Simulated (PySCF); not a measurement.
5-hexen-1-ol, C6H12O.
Bonds: C1–C2 (double), C2–C3, C3–C4, C4–C5, C5–C6, C6–O7. Hydrogens: H8, H9 on C1; H10 on C2; H11, H12 on C3; H13, H14 on C4; H15, H16 on C5; H17, H18 on C6; H19 on O7.

Method: PBE0-D3(BJ)/def2-SVP geometry optimisation, gas phase (PySCF 2.14.0).

Q: Give the optimised bond lengths and angles.

A: 
```tsv
bond	length (Å)	order
C1=C2	1.334	double
C2–C3	1.497	single
C3–C4	1.530	single
C4–C5	1.522	single
C5–C6	1.521	single
C6–O7	1.404	single
C1–H8	1.093	single
C1–H9	1.095	single
C2–H10	1.098	single
C3–H11, C3–H12	1.104	single
C4–H13, C4–H14	1.105	single
C5–H15, C5–H16	1.104	single
C6–H17, C6–H18	1.106	single
O7–H19	0.962	single
```

Bonds in one row agree within 0.01 Å and their mean is given. Orders are formal, as drawn. A selection of angles:
```tsv
angle	degrees
C2–C1–H8	121.7
C2–C1–H9	121.3
H8–C1–H9	117.0
C1–C2–C3	125.7
C1–C2–H10	118.6
C3–C2–H10	115.6
C2–C3–C4	113.3
C2–C3–H11	108.9
C4–C3–H11	108.6
H11–C3–H12	106.5
C3–C4–C5	113.8
C3–C4–H13	108.6
C5–C4–H13	109.3
H13–C4–H14	106.3
C4–C5–C6	113.7
C4–C5–H15	109.6
C6–C5–H15	108.9
H15–C5–H16	106.4
C5–C6–O7	113.5
C5–C6–H17	109.6
O7–C6–H17	111.4
O7–C6–H18	106.2
H17–C6–H18	106.4
C6–O7–H19	108.1
```

Dihedral angles: C1–C2–C3–C4 120° (anticlinal); C2–C3–C4–C5 -65° (synclinal); C3–C4–C5–C6 -179° (antiperiplanar); C4–C5–C6–O7 -63° (synclinal); H19–O7–C6–C5 67° (synclinal). The mirror-image conformer, all signs reversed, is as good.

O7 (alcohol oxygen) is bent (angle 108.1°). Of the pairs four or more bonds apart, H13···H19 is among the closest relative to their van der Waals radii: 2.19 Å, 91 % of the sum of Bondi's values. The 5 C–C bonds span 1.334 Å (C1=C2, drawn double) to 1.530 Å (C3–C4, drawn single), a spread of 0.196 Å.

Point group: C1 (no symmetry element, even within 0.4 Å). Not checked by PBE0-D3(BJ)/def2-SVP frequencies. The numbers are those of one conformer (C1–C2–C3–C4 120°, C2–C3–C4–C5 -65°, C3–C4–C5–C6 -179°, C4–C5–C6–O7 -63°, C5–C6–O7–H 67°).

On Intel Xeon at 2.50 GHz, one thread (shared host), this took 2.8 min wall, 2.4 min CPU and 0.89 GiB of memory at its peak. That covers the optimisation of the geometry.
